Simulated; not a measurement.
C₂H₇GaOS (`C[O][Ga]([CH3])[SH]`). Total charge 0; spin multiplicity 1. The geometry is a stationary point of PBE0-D4/def2-TZVP. It is one conformer, not always the lowest.

```xyz
12

C    -0.934    1.576   -0.752
O    -0.321    0.419   -1.255
Ga    0.443   -0.817   -0.215
C     0.491   -0.667    1.733
S     1.280   -2.454   -1.415
H    -0.440    2.469   -1.152
H    -1.986    1.608   -1.059
H    -0.906    1.644    0.345
H    -0.523   -0.629    2.133
H     1.011   -1.519    2.171
H     1.006    0.250    2.028
H     0.879   -1.880   -2.563
```

**Question.** What is the dipole moment at B3LYP/def2-TZVPP? (Estimate.)

**Answer.** The calculation gave: 2.16 D, with components (-0.51, 1.12, 1.78) D in this frame, pointing from negative to positive charge.

**Question.** And with PBE, r2SCAN, ωB97M-V? (Estimate.)

**Answer.** The program gave: PBE 2.08 D, r2SCAN 2.15 D, ωB97M-V 2.19 D.

**Question.** Give the Mulliken charges with B3LYP, r2SCAN, PBE in def2-TZVPP. (An estimate is asked.)

**Answer.** The calculation gave: 
```json
{"atom": "C1", "B3LYP": "-0.11", "r2SCAN": "0.03", "PBE": "-0.12"}
{"atom": "O2", "B3LYP": "-0.40", "r2SCAN": "-0.41", "PBE": "-0.33"}
{"atom": "Ga3", "B3LYP": "0.51", "r2SCAN": "0.51", "PBE": "0.42"}
{"atom": "C4", "B3LYP": "-0.41", "r2SCAN": "-0.33", "PBE": "-0.40"}
{"atom": "S5", "B3LYP": "-0.28", "r2SCAN": "-0.29", "PBE": "-0.28"}
{"atom": "H6", "B3LYP": "0.09", "r2SCAN": "0.05", "PBE": "0.09"}
{"atom": "H7", "B3LYP": "0.09", "r2SCAN": "0.05", "PBE": "0.09"}
{"atom": "H8", "B3LYP": "0.07", "r2SCAN": "0.03", "PBE": "0.07"}
{"atom": "H9", "B3LYP": "0.10", "r2SCAN": "0.08", "PBE": "0.11"}
{"atom": "H10", "B3LYP": "0.11", "r2SCAN": "0.09", "PBE": "0.11"}
{"atom": "H11", "B3LYP": "0.10", "r2SCAN": "0.08", "PBE": "0.11"}
{"atom": "H12", "B3LYP": "0.12", "r2SCAN": "0.12", "PBE": "0.12"}
```

B3LYP here is the variant with VWN-RPA as its local correlation; programs differ in this.

Wall times of runs on this molecule (12 atoms): B97M-V/def2-TZVPP single point, 16 s; PBE0-D4/def2-TZVPP single point, 18 s; wB97M-V/def2-TZVPP single point, 22 s; PBE0-D4/def2-TZVP relaxation, 37 s; PBE0-D4/def2-TZVP vibrational analysis, 3.4 min. They ran on one NVIDIA H100 GPU, with 2 threads (processor not recorded). Some GPUs were shared with other jobs. The program was a development build.
